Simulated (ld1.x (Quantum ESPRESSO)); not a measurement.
**PBE TM dataset for Gd, scalar-relativistic all-electron reference.**

- Element: Gd
- Generator: ld1.x (Quantum ESPRESSO) 7.5
- Type: norm-conserving Troullier–Martins (Kleinman–Bylander form)
- Functional: PBE
- Relativity: scalar-relativistic
- Frozen core: [Kr] 4d10 4f7
- Valence charge: 11
- Reference configuration: 5s2 5p6 5d1 6s2 6p0
- Partial waves: 5s (bound): rc 2.10 bohr; 5p (bound): rc 1.85 bohr; 5d (bound): rc 3.00 bohr
- Local potential: all-electron potential smoothed inside 1.60 bohr (lloc = -1)
- Core correction: none

Occupied shells without a wave of their own: 6s. They enter only through the test configuration that unscreens the potential.

All-electron outer shells of the reference configuration (PBE, scalar-relativistic, ld1.x):

```csv
shell,level (eV),outermost node (bohr),outermost maximum (bohr)
4d,-147.72,0.27,0.56
5s,-49.74,0.65,1.20
5p,-27.26,0.70,1.35
4f,-8.70,–,0.56
6s,-4.13,1.60,3.37
5d,-2.53,0.79,1.95
6p,-1.33,1.93,4.55
```

Problem. Does the generator finish with these settings?

Solution. No. ld1.x (Quantum ESPRESSO) 7.5 stopped with "run_pseudo: Errors in PS-KS equation": the pseudo-atom solver did not find the valence states with the expected number of nodes, which is the usual sign of a ghost state. Before that it printed "Warning: n=1, l=0 expected 0 nodes, found 1".

The calculation behind this lasted 0.71 s of wall time on one thread (processor not recorded).
